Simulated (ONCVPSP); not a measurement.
**protactinium: one change to an ONCV potential, before and after**

```json
{
  "Element": "Pa",
  "Generator": "ONCVPSP 4.0.1",
  "Type": "optimised norm-conserving Vanderbilt (ONCV)",
  "Functional": "LDA (Perdew-Zunger)",
  "Relativity": "scalar-relativistic",
  "Frozen core": "[Xe] 4f14 5d10",
  "Valence charge": "13",
  "Reference configuration": "5f2 6s2 6p6 6d1 7s1.75 7p0.25",
  "Partial waves": "6s+7s: rc 2.60 bohr, ncon 3, nbas 6, qcut 5.3 1/bohr, 2 projectors; 6p+7p: rc 3.50 bohr, ncon 4, nbas 9, qcut 4.1 1/bohr, 2 projectors; 6d: rc 4.00 bohr, ncon 4, nbas 9, qcut 3.5 1/bohr, 2 projectors, debl 1.7 Ha; 5f: rc 1.40 bohr, ncon 4, nbas 8, qcut 6.8 1/bohr, 3 projectors, debl 2.7 Ha",
  "Local potential": "polynomial inside 1.30 bohr (lpopt 2, dvloc0 2 Ha)",
  "Core correction": "Teter function, fcfact 3.75, rcfact 1.3"
}
```

Change: local potential polynomial inside 1.40 bohr (lpopt 3, dvloc0 0 Ha).

Cutoffs: the cutoffs (Ha) at which the residual kinetic energy of the hardest occupied pseudo-wave falls to 1 and 0.1 mHa per electron; they do not see the model core or the augmentation charge, which bear on the density cutoff. Errors are all-electron minus pseudo energies relative to the spin-unpolarised reference configuration.

**Question.** How do hardness, ghosts and transferability respond?

**Answer.** The potential gets neither clearly harder nor softer (134 Ha and 163 Ha → 134 Ha and 163 Ha); a bound ghost appears in f, s, which as a rule spoils a file; the number of tests with a reliable result goes from 4 to 2; the range in which the s phases agree widens (upper end 2.0 → 3.9). In the separable form a ghost depends on how the local part lies against the semilocal potential of the channel, so the choice of the local part can create or remove one.

| quantity | base | changed |
| --- | --- | --- |
| cutoff, loose | 134 Ha | 134 Ha |
| cutoff, tight | 163 Ha | 163 Ha |
| bound ghosts | none | s, f |
| GHOST(+) flags under 300 eV | s at 58.4 eV, f at 163.9 eV, d at 209.5 eV | p at 44.0 eV |
| tests with a reliable result | 4 of 4 | 2 of 4 |
| error for 5f2 6s2 6p6 6d1 7s1 7p0, meV [ΔE 6.03 eV] | -3.5 | -3.5 |
| error for 5f2 6s2 6p6 6d1 7s0 7p0, meV [ΔE 18.15 eV] | -12 | -11 |
| s: phases at 2.64 bohr within 0.05 rad from the reference energy up to (Ha; the scan ends near 5) | 2.0 | 3.9 |
| p: phases at 3.56 bohr within 0.05 rad from the reference energy up to (Ha; the scan ends near 5) | 1.7 | 1.3 |
| d: phases at 4.06 bohr within 0.05 rad from the reference energy up to (Ha; the scan ends near 5) | 2.3 | 2.3 |
| f: phases at 1.42 bohr within 0.05 rad from the reference energy up to (Ha; the scan ends near 5) | to the end of the scan | to the end of the scan |
| rms error of d²Exc/dni dnj with the model core, mHa | 2.08 | 2.07 |

 A true bound ghost makes a file unfit for plane-wave use even where its test errors are small: the radial tests pick states by their node count and pass the ghost by.

Time and hardware: of two timed runs behind this, the shorter took 6.2 s of wall time and the longer 6.4 s, on one thread (processor not recorded).
